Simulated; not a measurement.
Born–Oppenheimer molecular dynamics of F$_{2}$H$_{4}$OSi (8 atoms, charge 0, multiplicity 1). It starts at the highest image of a converged band. Of that band: The profile has 2 maxima (images 1, 4) with wells between them (image 2): this band takes more than one step, which may be the mechanism or a detour left from its start path. Neighbouring images differ by up to 1.9 eV, so the band resolves the path poorly. A vibrational analysis at the climbing image gives one clearly imaginary mode, 1306i cm⁻¹: a first-order saddle point.

Computed with RKS PBE0-D4/def2-SVP.

```
ensemble                      : NVE (velocity Verlet)
time step                     : 0.5 fs
steps asked                   : 200
starting velocities drawn for : 300 K
seed                          : 2813
```

First frame:

```xyz
8
Properties=species:S:1:pos:R:3
Si -0.265 0.109 -0.078
H 0.092 -0.166 1.575
F 1.309 -0.283 -0.262
F -0.314 1.716 -0.132
H -0.758 -0.526 -1.325
O -1.864 -0.177 0.811
H -2.488 -0.857 0.520
H -0.914 -0.324 1.568
```

How far do the bonds stretch over the last three quarters of this one trajectory? (Pairs bonded in most of those frames.)


```json
{"bond": "Si1–H2", "mean (Å)": "1.484", "spread (Å)": "0.045", "shortest": "1.41", "longest": "1.55"}
{"bond": "Si1–F3", "mean (Å)": "1.626", "spread (Å)": "0.038", "shortest": "1.57", "longest": "1.69"}
{"bond": "Si1–F4", "mean (Å)": "1.625", "spread (Å)": "0.023", "shortest": "1.59", "longest": "1.67"}
{"bond": "Si1–H5", "mean (Å)": "1.484", "spread (Å)": "0.012", "shortest": "1.46", "longest": "1.50"}
{"bond": "O6–H7", "mean (Å)": "0.967", "spread (Å)": "0.017", "shortest": "0.93", "longest": "1.00"}
{"bond": "O6–H8", "mean (Å)": "0.968", "spread (Å)": "0.023", "shortest": "0.93", "longest": "1.01"}
```

Pairs bonded in part of these frames only: Si1–O6 7 %.

Mean temperature of the second half: 1696 K. The conserved energy stayed within 0.13 meV per atom of its start (net change -0.0051 meV per atom), so the integration is sound. The kinetic energy rose, since the run started high on the potential surface and went downhill. It ends in pieces (F2H2Si + H2O), so much of that is their flight and rotation, not heat. A run of 0.1 ps of so small a system gives no equilibrium averages. The orbitals stay closed-shell, which can raise the energy where a bond breaks towards radicals; this wasn't checked here.

Time of the run: 9 min on 1 thread of AMD EPYC 7R43 64-Core Processor (Zen 3) (shared host), peak memory 0.19 GiB.
